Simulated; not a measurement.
`C[C@H]1[SiH2][C@@H]1Cl` + `CNB(F)F` → `CN(C)B(F)F` + `ClC1C[SiH2]1` at 500 K and 1 bar (substitution at a C–C bond).

Isolated molecules relaxed with PBE0-D4/def2-TZVP; ΔE leaves out vibrations. CCSD(T)/CBS adds triple-zeta CCSD(T) − MP2 to the extrapolated MP2 energy (def2 sets, frozen cores). Each species was taken in one conformer, which may not be the lowest.

```
                 species  CCSD(T)/CBS energy (Eh)  H − E (kJ/mol)  S (J/(mol·K))
`C[C@H]1[SiH2][C@@H]1Cl`               -867.18181           280.8          405.6
               `CNB(F)F`               -319.70892           209.3          363.2
            `CN(C)B(F)F`               -358.96075           291.5          397.3
          `ClC1C[SiH2]1`               -827.92017           196.8          358.6
```

H − E and S are ideal-gas, rigid-rotor, harmonic terms from PBE0-D4/def2-TZVP, for one conformer and one mirror image of each species. 1 Eh = 2625.50 kJ/mol, R = 8.31446 J/(mol·K).

By hand: ΔE, ΔH, ΔS and ΔG.

ΔE = (-358.96075) + (-827.92017) − (-867.18181) − (-319.70892) = 0.00981 Eh = 25.8 kJ/mol. Δ(H − E) = 291.5 + 196.8 − 280.8 − 209.3 = -1.8, so ΔH = 24.0 kJ/mol. ΔS = 397.3 + 358.6 − 405.6 − 363.2 = -12.9 J/(mol·K). ΔG = 24.0 − 500 × (-12.9)/1000 = 30.4 kJ/mol.

By hand: the equilibrium constant, and the temperature at which ΔG would vanish if ΔH and ΔS stayed fixed.

log₁₀ K = −ΔG/(RT ln 10) = -3.2. ΔH and −TΔS have one sign here, so there is no such temperature.

The number of gas molecules stays the same, so ΔS is small and ΔH decides. A doubt of 5 kJ/mol in ΔE shifts log₁₀ K by 0.5 here. Other conformers and mirror images would add mixing entropy, several J/(mol·K) or more a flexible species. These are equilibria of isolated gas molecules and say nothing of rates. Largest T1 diagnostic: 0.011 (customary marks: 0.02 for closed shells, 0.045 for open ones).

ΔS is within the doubt of such terms, so its sign, and with it that verdict, could turn.

Wall times of runs on species here (9 to 12 atoms): PBE0-D4/def2-TZVP relaxation (4 runs), 15 to 41 s each; PBE0-D4/def2-TZVP vibrational analysis (4 runs), 86 s to 11 min each. They ran on 2 to 4 threads of Arm Neoverse V1 or Intel Xeon 6975P-C (where recorded). Some hosts were shared, and the program was a development build.
